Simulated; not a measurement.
Reactions of `[OH][GeH2][TeH]`.

Computed with an electronic-structure code on PBE0-D4/def2-TZVP structures; ΔE is electronic, products minus reactants. CBS: MP2 limit from def2 TZ/QZ plus the TZ coupled-cluster correction, frozen cores. This one scheme is used for every species. DFT in def2-TZVPP. def2 core potentials past Kr. For Ga, Ge, Te outer-core shells are correlated without core-valence functions, which leaves a few kJ/mol of doubt a bond. Scalar relativity is left out up to krypton. One conformer a species, not always the lowest.

| reaction | CCSD(T)/CBS(def2) (kcal/mol) |
| --- | --- |
| `[OH][GeH2][TeH]` + `C#CC[SiH3]` → `C#CC[TeH]` + `[OH][GeH2][SiH3]` | ? |
| `[OH][GeH2][TeH]` + `[SiH3]C#CS` → `SC#C[TeH]` + `[OH][GeH2][SiH3]` | 28.2 |
| `[OH][GeH2][TeH]` + `[CH3][GaH][CH3]` → `[CH3][Ga]([CH3])[TeH]` + `[OH][GeH3]` | -14.5 |
| `[OH][GeH2][TeH]` + `O[SiH](O)S` → `O[Si](O)(S)[TeH]` + `[OH][GeH3]` | 2.3 |
| `[OH][GeH2][TeH]` + `B[SiH2]N` → `[BH2][GeH2][OH]` + `N[SiH2][TeH]` | -2.7 |
| `[OH][GeH2][TeH]` + `C[S][Al]([NH2])[F]` → `[NH2][Al]([F])[TeH]` + `C[S][GeH2][OH]` | 1.5 |
| `[OH][GeH2][TeH]` + `B1CS1` → `[TeH]B1CS1` + `[OH][GeH3]` | ? |
| `[OH][GeH2][TeH]` + `C[SiH](O)F` → `C[Si](O)(F)[TeH]` + `[OH][GeH3]` | ? |
| `[OH][GeH2][TeH]` + `NCF` → `[OH][GeH2][NH]CF` + H₂Te | 11.7 |
| `[OH][GeH2][TeH]` + `FC[SiH3]` → `FC([SiH3])[TeH]` + `[OH][GeH3]` | 24.3 |

Problem. Fill in the missing values. (Best estimate.)

Solution. The calculation gave: `[OH][GeH2][TeH]` + `C#CC[SiH3]` → `C#CC[TeH]` + `[OH][GeH2][SiH3]`: +22.5 kcal/mol; `[OH][GeH2][TeH]` + `B1CS1` → `[TeH]B1CS1` + `[OH][GeH3]`: +2.5 kcal/mol; `[OH][GeH2][TeH]` + `C[SiH](O)F` → `C[Si](O)(F)[TeH]` + `[OH][GeH3]`: +2.3 kcal/mol.

Largest T1 diagnostic: 0.016, for `B1CS1`.

Wall-clock times of runs on species here (3 to 11 atoms): PBE0-D4/def2-TZVPP single point (26 runs), 0.25 to 5.5 s each; PBE0-D4/def2-TZVP relaxation (26 runs), 1.4 s to 5.6 min each; CCSD(T)/def2-TZVPP single point (26 runs), 0.75 s to 5.8 min each; PBE0-D4/def2-TZVP vibrational analysis (23 runs), 1.5 s to 3.5 min each. They ran on 2 to 4 threads of various AMD EPYC, Arm Neoverse and Intel Xeon processors (where recorded). Some hosts were shared, and the program was a development build.
